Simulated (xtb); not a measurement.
xtb input (GFN2-xTB):

```bash
xtb mol.xyz --gfn 2 --sp --chrg 0 --uhf 2
```
mol.xyz:
```
8

Si    -2.20436540     0.15637191    -0.57419282
Si     0.04754154    -0.00337247     0.01238362
Cl     0.97738129    -1.48102291    -1.07313114
Cl     0.24767075    -0.44921664     2.00927277
Cl     1.02005658     1.77097742    -0.35133603
H     -2.85752379    -1.13893195    -0.28419845
H     -2.82179305     1.23690870     0.22564971
H     -2.29199569     0.46748730    -2.01781772
```

Output:

```
           -------------------------------------------------
          |                Calculation Setup                |
           -------------------------------------------------

           -------------------------------------------------
          |                 G F N 2 - x T B                 |
           -------------------------------------------------

        Reference                      10.1021/acs.jctc.8b01176
      * Hamiltonian:
        H0-scaling (s, p, d)           1.850000    2.230000    2.230000
        zeta-weighting                 0.500000
      * Dispersion:
        s8                             2.700000
        a1                             0.520000
        a2                             5.000000
        s9                             5.000000
      * Repulsion:
        kExp                           1.500000    1.000000
        rExp                           1.000000
      * Coulomb:
        alpha                          2.000000
        third order                    shell-resolved
        anisotropic                    true
        a3                             3.000000
        a5                             4.000000
        cn-shift                       1.200000
        cn-exp                         4.000000
        max-rad                        5.000000

          ...................................................
          :                      SETUP                      :
          :.................................................:
          :  # basis functions                  53          :
          :  # atomic orbitals                  48          :
          :  # shells                           18          :
          :  # electrons                        32          :
          :  max. iterations                   250          :
          :  Hamiltonian                  GFN2-xTB          :
          :  restarted?                      false          :
          :  GBSA solvation                  false          :
          :  PC potential                    false          :
          :  electronic temp.          300.0000000     K    :
          :  accuracy                    1.0000000          :
          :  -> integral cutoff          0.2500000E+02      :
          :  -> integral neglect         0.1000000E-07      :
          :  -> SCF convergence          0.1000000E-05 Eh   :
          :  -> wf. convergence          0.1000000E-03 e    :
          :  Broyden damping             0.4000000          :
          :  net charge                          0          :
          :  unpaired electrons                  2          :
          ...................................................

 iter      E             dE          RMSdq      gap      omega  full diag
   1    -18.5094508 -0.185095E+02  0.916E+00    0.00       0.0  T
   2    -18.5520294 -0.425786E-01  0.595E+00    0.00       1.0  T
   3    -18.4018742  0.150155E+00  0.685E+00    0.00       1.0  T
   4    -18.6282817 -0.226408E+00  0.206E+00    0.00       1.0  T
   5    -18.6336335 -0.535175E-02  0.983E-01    0.00       1.0  T
   6    -18.6319185  0.171495E-02  0.738E-01    0.00       1.0  T
   7    -18.6343807 -0.246214E-02  0.212E-01    0.00       1.0  T
   8    -18.6344184 -0.377567E-04  0.111E-01    0.00       1.0  T
   9    -18.6344220 -0.353156E-05  0.781E-02    0.00       1.0  T
  10    -18.6344320 -0.100254E-04  0.396E-02    0.00       1.0  T
  11    -18.6344331 -0.105873E-05  0.365E-02    0.00       1.0  T
  12    -18.6344369 -0.386508E-05  0.152E-02    0.00       2.3  T
  13    -18.6344381 -0.114122E-05  0.523E-03    0.00       6.8  T
  14    -18.6344382 -0.130007E-06  0.107E-03    0.00      32.9  T
  15    -18.6344382 -0.394911E-08  0.668E-04    0.00      53.0  T
  16    -18.6344382 -0.181837E-08  0.261E-04    0.00     135.2  T

   *** convergence criteria satisfied after 16 iterations ***

         #    Occupation            Energy/Eh            Energy/eV
      -------------------------------------------------------------
         1        2.0000           -1.0825449             -29.4575
       ...           ...                  ...                  ...
        11        2.0000           -0.4455711             -12.1246
        12        2.0000           -0.4455711             -12.1246
        13        2.0000           -0.4429279             -12.0527
        14        2.0000           -0.4405186             -11.9871
        15        2.0000           -0.4405186             -11.9871
        16        1.0000           -0.3893497             -10.5947
        17        0.5000           -0.2166972              -5.8966 (HOMO)
        18        0.5000           -0.2166970              -5.8966 (LUMO)
        19                         -0.1946014              -5.2954
        20                         -0.1738245              -4.7300
        21                         -0.1738244              -4.7300
        22                         -0.1630262              -4.4362
       ...                                ...                  ...
        48                          0.7095739              19.3085
      -------------------------------------------------------------
                  HL-Gap            0.0000001 Eh            0.0000 eV
             Fermi-level           -0.3156480 Eh           -8.5892 eV

 transition dipole moment (au) for excitation:          16          17
     X       Y       Z
  -0.0650   0.7835   0.4631  total (au/Debye):    0.912   2.319
 dE (eV)             :    4.698
 oscillator strength :  0.13553E+00

 SCC (total)                   0 d,  0 h,  0 min,  0.017 sec
 SCC setup                      ...        0 min,  0.000 sec (  0.642%)
 Dispersion                     ...        0 min,  0.000 sec (  0.259%)
 classical contributions        ...        0 min,  0.000 sec (  0.112%)
 integral evaluation            ...        0 min,  0.002 sec ( 12.858%)
 iterations                     ...        0 min,  0.008 sec ( 45.976%)
 molecular gradient             ...        0 min,  0.004 sec ( 20.882%)
 printout                       ...        0 min,  0.003 sec ( 19.144%)

         :::::::::::::::::::::::::::::::::::::::::::::::::::::
         ::                     SUMMARY                     ::
         :::::::::::::::::::::::::::::::::::::::::::::::::::::
         :: total energy             -18.588898855653 Eh    ::
         :: gradient norm              0.014984225022 Eh/a0 ::
         :: HOMO-LUMO gap              0.000002964904 eV    ::
         ::.................................................::
         :: SCC energy               -18.634423004474 Eh    ::
         :: -> isotropic ES            0.026483471949 Eh    ::
         :: -> anisotropic ES          0.000763848623 Eh    ::
         :: -> anisotropic XC         -0.003724942964 Eh    ::
         :: -> dispersion             -0.008511407562 Eh    ::
         :: repulsion energy           0.045524148821 Eh    ::
         :: add. restraining           0.000000000000 Eh    ::
         :: total charge              -0.000000000077 e     ::
         :::::::::::::::::::::::::::::::::::::::::::::::::::::

           -------------------------------------------------
          |                Property Printout                |
           -------------------------------------------------

    * Orbital Energies and Occupations

         #    Occupation            Energy/Eh            Energy/eV
      -------------------------------------------------------------
         1        2.0000           -1.0825449             -29.4575
       ...           ...                  ...                  ...
         5        2.0000           -0.6355193             -17.2934
         6        2.0000           -0.4879209             -13.2770
         7        2.0000           -0.4879209             -13.2770
         8        2.0000           -0.4674489             -12.7199
         9        2.0000           -0.4554500             -12.3934
        10        2.0000           -0.4554500             -12.3934
        11        2.0000           -0.4455711             -12.1246
        12        2.0000           -0.4455711             -12.1246
        13        2.0000           -0.4429279             -12.0527
        14        2.0000           -0.4405186             -11.9871
        15        2.0000           -0.4405186             -11.9871
        16        1.0000           -0.3893497             -10.5947
        17        0.5000           -0.2166972              -5.8966 (HOMO)
        18        0.5000           -0.2166970              -5.8966 (LUMO)
        19                         -0.1946014              -5.2954
        20                         -0.1738245              -4.7300
        21                         -0.1738244              -4.7300
        22                         -0.1630262              -4.4362
        23                         -0.0871542              -2.3716
        24                         -0.0871542              -2.3716
        25                         -0.0551765              -1.5014
        26                         -0.0181282              -0.4933
        27                         -0.0181282              -0.4933
        28                          0.0003552               0.0097
       ...                                ...                  ...
        48                          0.7095739              19.3085
      -------------------------------------------------------------
                  HL-Gap            0.0000001 Eh            0.0000 eV
             Fermi-level           -0.3156480 Eh           -8.5892 eV

     #   Z          covCN         q      C6AA      α(0)
     1  14 Si       3.677     0.340   101.333    19.287
     2  14 Si       3.344     0.443   114.893    21.438
     3  17 Cl       0.808    -0.193   105.129    15.685
     4  17 Cl       0.808    -0.193   105.129    15.685
     5  17 Cl       0.808    -0.193   105.129    15.685
     6   1 H        0.914    -0.068     4.562     3.341
     7   1 H        0.914    -0.068     4.562     3.341
     8   1 H        0.914    -0.068     4.562     3.341

 Mol. C6AA /au·bohr⁶  :       3313.662672
 Mol. C8AA /au·bohr⁸  :     155128.783069
 Mol. α(0) /au        :         97.803136

Wiberg/Mayer (AO) data.
largest (>0.10) Wiberg bond orders for each atom

 ---------------------------------------------------------------------------
     #   Z sym  total        # sym  WBO       # sym  WBO       # sym  WBO
 ---------------------------------------------------------------------------
     1  14 Si   3.355 --     8 H    0.861     6 H    0.861     7 H    0.861
                             2 Si   0.654
     2  14 Si   3.772 --     4 Cl   1.021     5 Cl   1.021     3 Cl   1.021
                             1 Si   0.654
     3  17 Cl   1.230 --     2 Si   1.021
     4  17 Cl   1.230 --     2 Si   1.021
     5  17 Cl   1.230 --     2 Si   1.021
     6   1 H    0.975 --     1 Si   0.861
     7   1 H    0.975 --     1 Si   0.861
     8   1 H    0.975 --     1 Si   0.861
 ---------------------------------------------------------------------------

Topologies differ in total number of bonds
Writing topology from bond orders to xtbtopo.mol

molecular dipole:
                 x           y           z       tot (Debye)
 q only:       -1.176       0.083      -0.306
   full:       -0.440       0.031      -0.115       1.159
molecular quadrupole (traceless):
                xx          xy          yy          xz          yz          zz
 q only:        3.716      -0.410      -2.040       1.507      -0.107      -1.676
  q+dip:        1.802      -0.199      -0.989       0.731      -0.052      -0.813
   full:        3.873      -0.428      -2.126       1.570      -0.111      -1.747

           -------------------------------------------------
          | TOTAL ENERGY              -18.588898855653 Eh   |
          | GRADIENT NORM               0.014984225022 Eh/α |
Note: The following floating-point exceptions are signalling: IEEE_UNDERFLOW_FLAG IEEE_DENORMAL
normal termination of xtb
          | HOMO-LUMO GAP               0.000002964904 eV   |
           -------------------------------------------------

------------------------------------------------------------------------
------------------------------------------------------------------------
 total:
 SCF:
```
